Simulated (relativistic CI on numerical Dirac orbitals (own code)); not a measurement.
Slater and spin-orbit integrals, Cn⁴³⁺

Computed by Dirac-Coulomb-Breit CI, separate exchange-only KLI orbitals for each configuration, a model potential for QED, unscaled Slater integrals (own radial code, finite nucleus).

Slater integrals F^k, G^k are unscaled and averaged over j, outside the closed core [Kr] 4d10 4f14; ζ comes from projecting the Hamiltonian with its Breit term on Σ l·s of the shell.

- 5s²5p⁶5d: ζ(5d) = 135080 cm⁻¹; <r>(5d) = 0.5113, <r^2>(5d) = 0.2945 (bohr units).
- 5s²5p⁶5f: ζ(5f) = 25856 cm⁻¹; <r>(5f) = 0.5287, <r^2>(5f) = 0.3173 (bohr units).
- 5s²5p⁵5d²: ζ(5p) = 1.3858e+06, F^2(5d,5d) = 201270, F^4(5d,5d) = 139720, F^2(5p,5d) = 206460, G^1(5p,5d) = 251980, G^3(5p,5d) = 161660, ζ(5d) = 135510 cm⁻¹; <r>(5p) = 0.4734, <r^2>(5p) = 0.252, <r>(5d) = 0.5111, <r^2>(5d) = 0.2943 (bohr units).

Give the Racah parameters of the d shell in 5s²5p⁵5d².

B = F²/49 − 5F⁴/441 = 2523 cm⁻¹ and C = 35F⁴/441 = 11089 cm⁻¹.

Averages of the first 10 configurations, taken without configuration mixing, which lowers the lowest level and can move excited configurations by several eV; other configurations of the list can lie among them:

```
Configuration  Parity  States  Average energy above the lowest level (eV)
     5s²5p⁶5d    even      10                                        26.6
     5s²5p⁶5f     odd      14                                       265.8
    5s²5p⁵5d²     odd     270                                       308.1
     5s²5p⁶5g    even      18                                       479.3
   5s²5p⁵5d5f    even     840                                       545.4
     5s²5p⁶6s    even       2                                       346.1
     5s5p⁶5d²    even      90                                       602.6
   5s²5p⁵5d5g     odd    1080                                       759.0
     5s²5p⁶6p     odd       6                                       480.7
    5s5p⁶5d5f     odd     280                                       840.4
```

Cost: the run behind this took 3.1 s of wall time on one thread of Intel Xeon Platinum 8259CL (Skylake/Cascade Lake). The host was shared with other jobs, which can slow a run.
